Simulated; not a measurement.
A geometry optimisation was started from the structure below. PH4, start shape: square pyramidal with the centre at the apex.

```xyz
5

P      0.0000     0.0000     0.4740
H      1.2706     0.0000    -0.1185
H      0.0000     1.2706    -0.1185
H     -1.2706     0.0000    -0.1185
H      0.0000    -1.2706    -0.1185
```
Charge 0, spin multiplicity 2.

Problem. Describe the outcome of relaxing it with frozen-core CCSD(T)/def2-TZVP, unrestricted.

Solution. After 5 energy evaluations the energy has fallen by 0.274 eV and the intended bonds are there, in a shape that is square pyramidal with the centre at the apex. The end point (C4v): first-order saddle, 1086i cm⁻¹. The lowest imaginary mode moves mainly H2, H3, H4, H5. The symmetry of the start probably held the run here.
Displaced along the imaginary mode, the structure relaxes by a further 1.22 eV and now the bonds are those of the previous point, in a shape that is four-coordinate with largest angles of 171° and 100° (now against before: H–P 1.41/1.52 against 1.49 Å; sorted bond angles differing by up to 47°, perhaps another electronic state). The end point (C2v): minimum.

Final geometry:
```xyz
5

P      0.0000     0.0000     0.3143
H      1.0780     0.0000    -0.5905
H      0.0000     1.5132     0.4334
H     -1.0780     0.0000    -0.5905
H      0.0000    -1.5132     0.4334
```

At the end point <S²> of the reference = 0.78. Bonds are judged by distance (1.2 times the sum of covalent radii, 1.32 for bridging hydrogen, 1.5 where pieces are held stiffly; atoms across a flat four-ring of two O, N, S or halogen bridges, and doubly bridged s-block atoms, are not joined).
